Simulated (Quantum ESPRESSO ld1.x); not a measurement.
The aim is the americium ion Am+ in [Rn] 5f7 7s1. What will ld1.x (Quantum ESPRESSO 7.5) do with this input?

```
 &input
    zed=95.0,
    iswitch=1,
    rel=1,
    lsd=1,
    dft='SLA-VWN',
    config='[Rn] 5f7 7s1',
    xmin=-12.0,
    prefix='ld1',
    max_out_wfc=37,
    file_charge='ld1.rho',
 /
```

Answer. Usable despite the warning. The mesh starts very near the nucleus, where rounding noise provokes warnings (final residual 1e-14); the energy differs from the default mesh by -0.000608 hartree, which is rather the error of the default start.

Output (excerpt):

```
     Program LD1 v.7.5 starts

     --------------------------- All-electron run ----------------------------

     scalar relativistic calculation

     atomic number is 95.00
     dft =SLA-VWN   lsd =1 sic =0 latt =0  beta=0.20 tr2=1.0E-14
     Exchange-correlation= SLA-VWN
                           (   1   2   0   0   0   0   0)
     mesh =2645 r(mesh) =  99.29777 a.u. xmin =-12.00 dx = 0.00800
     1 Ry =  13.60569312 eV, c = 137.03599908

     n l     nl                  e(Ry)          e(Ha)          e(eV)
     1 0     1S 1( 1.00)     -9229.5636     -4614.7818   -125574.6106
     2 0     2S 1( 1.00)     -1747.4683      -873.7342    -23775.5178
     2 1     2P 1( 3.00)     -1433.9148      -716.9574    -19509.4052
     3 0     3S 1( 1.00)      -445.9880      -222.9940     -6067.9757
     3 1     3P 1( 3.00)      -359.7077      -179.8539     -4894.0730
     4 0     4S 1( 1.00)      -115.9570       -57.9785     -1577.6755
     4 1     4P 1( 3.00)       -87.8295       -43.9147     -1194.9807
     3 2     3D 1( 5.00)      -288.8287      -144.4143     -3929.7143
     5 0     5S 1( 1.00)       -26.4633       -13.2317      -360.0516
     5 1     5P 1( 3.00)       -17.6216        -8.8108      -239.7541
     4 2     4D 1( 5.00)       -60.9216       -30.4608      -828.8801
     6 0     6S 1( 1.00)        -4.3088        -2.1544       -58.6248
     5 2     5D 1( 5.00)        -8.7101        -4.3550      -118.5063
     4 3     4F 1( 7.00)       -32.8494       -16.4247      -446.9390
     6 1     6P 1( 3.00)        -2.2294        -1.1147       -30.3325
     5 3     5F 1( 7.00)        -0.7459        -0.3729       -10.1480
     7 0     7S 1( 1.00)        -0.7156        -0.3578        -9.7368
     1 0     1S 2( 1.00)     -9229.5631     -4614.7816   -125574.6038
     2 0     2S 2( 1.00)     -1747.4651      -873.7326    -23775.4744
     2 1     2P 2( 3.00)     -1433.9119      -716.9560    -19509.3654
     3 0     3S 2( 1.00)      -445.9364      -222.9682     -6067.2738
     3 1     3P 2( 3.00)      -359.6542      -179.8271     -4893.3445
     4 0     4S 2( 1.00)      -115.9182       -57.9591     -1577.1475
     4 1     4P 2( 3.00)       -87.7935       -43.8967     -1194.4914
     3 2     3D 2( 5.00)      -288.7853      -144.3927     -3929.1248
     5 0     5S 2( 1.00)       -26.2903       -13.1452      -357.6983
     5 1     5P 2( 3.00)       -17.4030        -8.7015      -236.7796
     4 2     4D 2( 5.00)       -60.8821       -30.4411      -828.3433
     6 0     6S 2( 1.00)        -4.0492        -2.0246       -55.0926
     5 2     5D 2( 5.00)        -8.4494        -4.2247      -114.9603
     4 3     4F 2( 7.00)       -32.7944       -16.3972      -446.1903
     6 1     6P 2( 3.00)        -2.0260        -1.0130       -27.5645
     5 3     5F 2( 0.00)        -0.4887        -0.2443        -6.6490
     7 0     7S 2( 0.00)        -0.6246        -0.3123        -8.4983

     final scf error:  9.9E-15 reached in  56 iterations

     Etot =  -60751.038799 Ry,  -30375.519400 Ha, -826559.990807 eV
     Total magnetization:    8.00 Bohr mag.

     Ekin =   72582.528608 Ry,   36291.264304 Ha,  987535.610334 eV
     Encl = -154838.157804 Ry,  -77419.078902 Ha,-2106680.458808 eV
     Eh   =   22476.364672 Ry,   11238.182336 Ha,  305806.520241 eV
     Exc  =    -971.774275 Ry,    -485.887138 Ha,  -13221.662575 eV
```

Run on one thread of a shared host, so times are rough (Intel(R) Xeon(R) Processor @ 2.60GHz): 1.4 s of CPU time, 1.4 s wall, 56 iterations on 2645 mesh points.
